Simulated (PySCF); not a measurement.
Several molecules and their computed UV-vis stick spectra, shuffled. Theory: TDDFT PBE0/def2-SVPD, vertical, gas phase, core orbitals frozen in the response in PySCF. Geometries: GFN2-xTB; one conformer of each isolated species. Triplets are in the Tamm–Dancoff approximation.

A. `C=C(F)C/C=C\F`
B. `O[SiH2]C1=CC=NC=C1`
C. `C=C1[C@@H](F)[C@H](Cl)[C@@H]1Cl`
D. `COC1=CCC[S@@]1=O`
E. `C=NC[SiH2][Si@@H](O)C=O`

Lowest singlet levels (six at most, fewer where fewer were computed) with oscillator strengths:

1. 4.94 eV (f 0.022); 5.53 eV (f 0.017); 5.65 eV (f 0.056); 5.95 eV (f 0.007); 6.03 eV (f 0.013); 6.08 eV (f 0.044); T1 3.80 eV
2. 5.59 eV (f 0.002); 5.67 eV (f 0.043); 6.00 eV (f 0.000); 6.06 eV (f 0.006); 6.40 eV (f 0.211); 7.10 eV (f 0.021); T1 3.90 eV
3. 6.52 eV (f 0.136); 6.71 eV (f 0.019); 6.99 eV (f 0.016); 7.26 eV (f 0.038); 7.57 eV (f 0.239); 7.72 eV (f 0.159); T1 4.40 eV
4. 4.47 eV (f 0.004); 5.06 eV (f 0.000); 5.40 eV (f 0.044); 6.19 eV (f 0.028); 6.36 eV (f 0.000); 6.75 eV (f 0.001); T1 3.82 eV
5. 3.24 eV (f 0.004); 4.97 eV (f 0.007); 5.17 eV (f 0.010); 5.26 eV (f 0.001); 5.37 eV (f 0.002); 5.53 eV (f 0.032); T1 2.52 eV

**Question.** Match each spectrum to its molecule.

**Answer.** 1 = D, 2 = C, 3 = A, 4 = B, 5 = E.
- A: S1 at 6.52 eV, HOMO→LUMO (84%), HOMO-1→LUMO+1 (9%); Löwdin shares by element: HOMO carbon 77% or more (atoms not listed hold the other 23%); LUMO carbon 68% or more (atoms not listed hold the other 32%); HOMO -7.47 and LUMO -0.11 eV.
- B: S1 at 4.47 eV, HOMO→LUMO (98%); Löwdin shares by element: HOMO nitrogen 53%, carbon 26% or more (atoms not listed hold the other 21%); LUMO carbon 44% or more, nitrogen 19% (atoms not listed hold the other 37%); HOMO -7.41 and LUMO -1.38 eV.
- C: S1 at 5.59 eV, HOMO-1→LUMO (85%), HOMO→LUMO (11%); Löwdin shares by element: HOMO carbon 56% or more, chlorine 20% or more (atoms not listed hold the other 25%); LUMO carbon 52% or more, chlorine 13% or more (atoms not listed hold the other 35%); HOMO -8.29 and LUMO -1.64 eV.
- D: S1 at 4.94 eV, HOMO→LUMO (74%), HOMO-1→LUMO (24%); Löwdin shares by element: HOMO oxygen 33%, sulfur 21%, carbon 18% or more (atoms not listed hold the other 29%); LUMO carbon 45% or more, sulfur 25%, oxygen 6% or more (atoms not listed hold the other 24%); HOMO -6.61 and LUMO -0.39 eV.
- E: S1 at 3.24 eV, HOMO→LUMO (96%); Löwdin shares by element: HOMO oxygen 47% or more, carbon 21% or more, silicon 12% or more, hydrogen 9% or more; LUMO carbon 38% or more, oxygen 32% or more, silicon 18%; HOMO -6.96 and LUMO -1.61 eV.

Timing: 5 timed runs behind this (TDDFT PBE0/def2-SVPD; inputs of 13 to 17 atoms) needed 27 to 87 s of wall time each (median 47 s), on one thread of Arm Neoverse V1 or Arm Neoverse V2 (where recorded). Some hosts were shared, so the times are rough.
